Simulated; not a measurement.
Reactions of C2H4GaN (`N=C=[CH][GaH2]`).

Computed with an electronic-structure code on PBE0-D4/def2-TZVP structures; ΔE is electronic, products minus reactants. CCSD(T)/CBS adds triple-zeta CCSD(T) − MP2 to the extrapolated MP2 energy (def2 sets, frozen cores). This one scheme is used for every species. DFT in def2-TZVPP. B3LYP here is the variant with VWN-RPA as its local correlation; programs differ in this. Elements past krypton have def2 core potentials. For Ga, Sb outer-core shells are correlated without core-valence functions, which leaves a few kJ/mol of doubt a bond. Scalar relativity is left out up to krypton. Each species was taken in one conformer, which may not be the lowest.

```json
{"reaction": "`N=C=[CH][GaH2]` + `[SiH3]N[SiH3]` → `[SiH3][N]([SiH3])[GaH2]` + `C=C=N`", "HF/CBS(def2) (kJ/mol)": "-18", "B3LYP-D4 (kJ/mol)": "-24", "CCSD(T)/CBS(def2) (kJ/mol)": "-28"}
{"reaction": "`N=C=[CH][GaH2]` + `[SiH3]CS` → `[SiH3]C[S][GaH2]` + `C=C=N`", "HF/CBS(def2) (kJ/mol)": "-59", "B3LYP-D4 (kJ/mol)": "-64", "CCSD(T)/CBS(def2) (kJ/mol)": "-62"}
{"reaction": "`N=C=[CH][GaH2]` + `[OH][SbH2]` → `[GaH2][O][SbH2]` + `C=C=N`", "HF/CBS(def2) (kJ/mol)": "-49", "B3LYP-D4 (kJ/mol)": "-42", "CCSD(T)/CBS(def2) (kJ/mol)": "-39"}
{"reaction": "`N=C=[CH][GaH2]` + `C[SiH3]` → `C[SiH2][GaH2]` + `C=C=N`", "HF/CBS(def2) (kJ/mol)": "35", "B3LYP-D4 (kJ/mol)": "28", "CCSD(T)/CBS(def2) (kJ/mol)": "32"}
{"reaction": "`N=C=[CH][GaH2]` + H₂ → `C=C=N` + `[GaH3]`", "HF/CBS(def2) (kJ/mol)": "-4", "B3LYP-D4 (kJ/mol)": "22", "CCSD(T)/CBS(def2) (kJ/mol)": "28"}
{"reaction": "`N=C=[CH][GaH2]` + NH₃ → `N=C=CN` + `[GaH3]`", "HF/CBS(def2) (kJ/mol)": "122", "B3LYP-D4 (kJ/mol)": "128", "CCSD(T)/CBS(def2) (kJ/mol)": "138"}
{"reaction": "`N=C=[CH][GaH2]` + `C=CNC` → `C=CN[CH2][GaH2]` + `C=C=N`", "HF/CBS(def2) (kJ/mol)": "58", "B3LYP-D4 (kJ/mol)": "25", "CCSD(T)/CBS(def2) (kJ/mol)": "17"}
{"reaction": "`N=C=[CH][GaH2]` + `CBC` → `CB[CH2][GaH2]` + `C=C=N`", "HF/CBS(def2) (kJ/mol)": "30", "B3LYP-D4 (kJ/mol)": "23", "CCSD(T)/CBS(def2) (kJ/mol)": "19"}
```

Largest T1 diagnostic: 0.016, for `[GaH2][O][SbH2]`.

Wall-clock times of runs on species here (2 to 13 atoms): PBE0-D4/def2-TZVPP single point (18 runs), 0.05 to 6 s each on 2 to 4 threads, plus one NVIDIA H100 GPU for one of the runs; B3LYP-D4/def2-TZVPP single point (18 runs), 0.1 to 10 s each on 2 to 4 threads, plus one NVIDIA H100 GPU for one of the runs; CCSD(T)/def2-TZVPP single point (18 runs), 0.1 s to 2.9 min each on 2 to 4 threads, plus one NVIDIA H100 GPU for 3 of the runs; PBE0-D4/def2-TZVP vibrational analysis (15 runs), 0.15 s to 3 min each on 2 to 4 threads. They ran on various AMD EPYC, Arm Neoverse and Intel Xeon processors (where recorded). Some hosts and some GPUs were shared, and the program was a development build.
